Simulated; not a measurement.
Cost and result up the ladder for Ag(pzH)(SiH3) (C3H7AgN2Si) (14 atoms). The state is a singlet with charge 0. Geometry: PBE-D4/def2-SVP.

```xyz
14

Ag   -1.105    1.037    0.121
C     1.111   -1.164    1.111
C     2.089   -2.043    0.592
C     2.035   -1.861   -0.789
N     0.500   -0.494    0.119
N     1.073   -0.929   -1.018
Si   -2.824    2.686    0.038
H     0.816   -0.982    2.150
H     2.748   -2.720    1.145
H     2.598   -2.318   -1.610
H     0.758   -0.546   -1.911
H    -3.338    3.103    1.402
H    -4.060    2.251   -0.723
H    -2.402    3.981   -0.627
```

The program on 4 threads of Arm Neoverse V1 on a shared host. Times are rough, and most runs start from the orbitals of an earlier one. r2SCAN0-D4/def2-TZVP serves as the yardstick here, not as an exact answer. Differences are given only for rows in sets of like size (and for xTB, whose basis is part of the method), since another set adds its own error. Binding counts from free atoms at the same level (Ag doublet, C triplet, N quartet, Si triplet, H doublet; other spins of the atoms weren't run), without zero-point energy or a counterpoise term.

In the def2 sets Ag takes a core potential; there is no spin–orbit coupling. B3LYP takes the VWN-RPA correlation. Correlated methods freeze 10 core orbitals; core or outer-core shells of Ag are correlated, in sets that lack core-valence functions. The rows differ in basis, and correlated rows in double-zeta sets carry the largest basis error. No other spin state of charge 0 was run.

Correlated methods converge slowly with the basis, most of all in double-zeta sets.

```tsv
level	functions	wall time	binding energy per atom (eV)	difference from r2SCAN0-D4/def2-TZVP (eV)	remarks
PBE-D4/def2-SVP	154	2 s	4.05	–	–
PBE0-D4/def2-SVP	154	2.9 s	3.93	–	–
revPBE-D4/def2-TZVP	274	3.6 s	3.89	0.11	–
PBE-D4/def2-TZVP (with forces)	274	4.4 s	4.00	0.21	–
B3LYP-D4/def2-TZVP	274	6 s	3.87	0.08	–
PBE0-D4/def2-TZVP	274	6.5 s	3.89	0.10	–
MP2/def2-TZVP	274	6.5 s	3.79	0.00	test for broken spin undecided
r2SCAN-D4/def2-TZVP	274	8 s	3.88	0.09	–
r2SCAN0-D4/def2-TZVP	274	10 s	3.79	0.00	–
CCSD(T)/def2-SVP	154	79 s	3.66	–	test for broken spin undecided
```
